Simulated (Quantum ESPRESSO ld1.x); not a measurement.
Input (ld1.x (Quantum ESPRESSO 7.5)):

```
 &input
    zed=3.0,
    iswitch=1,
    rel=2,
    dft='SLA-VWN',
    config='1s1',
    rel_dist='average',
    verbosity='high',
    lsmall=.true.,
    prefix='ld1',
    max_out_wfc=37,
    file_charge='ld1.rho',
 /
```

Command: `OMP_NUM_THREADS=1 ld1.x < ld1.in > ld1.out`

It prints (banner and zero overlaps left out):

```
     Program LD1 v.7.5 starts

     --------------------------- All-electron run ----------------------------

     dirac relativistic calculation

     atomic number is  3.00
     dft =SLA-VWN   lsd =0 sic =0 latt =0  beta=0.20 tr2=1.0E-14
     Exchange-correlation= SLA-VWN
                           (   1   2   0   0   0   0   0)
     mesh =1713 r(mesh) =  99.22477 a.u. xmin = -8.00 dx = 0.00800
     1 Ry =  13.60569312 eV, c = 137.03599908

     n l j   nl                  e(Ry)          e(Ha)          e(eV)
     Spin orbit split results
     1 0 0.5 1S 1( 1.00)      -7.162340407      -3.581170204    -97.4486056
     Averaged results
     1 0     1S 1( 1.00)      -7.162340407      -3.581170204    -97.4486056

     final scf error:  7.3E-15 reached in  11 iterations

     Etot =      -8.543436 Ry,      -4.271718 Ha,    -116.239365 eV

     Ekin =       8.464220 Ry,       4.232110 Ha,     115.161578 eV
     Encl =     -17.454810 Ry,      -8.727405 Ha,    -237.484784 eV
     Eh   =       1.807463 Ry,       0.903732 Ha,      24.591791 eV
     Exc  =      -1.360309 Ry,      -0.680155 Ha,     -18.507951 eV
```

Run on one thread of a shared host, so times are rough (Intel(R) Xeon(R) Processor @ 2.60GHz): 0.45 s of CPU time, 0.89 s wall, 11 iterations on 1713 mesh points.
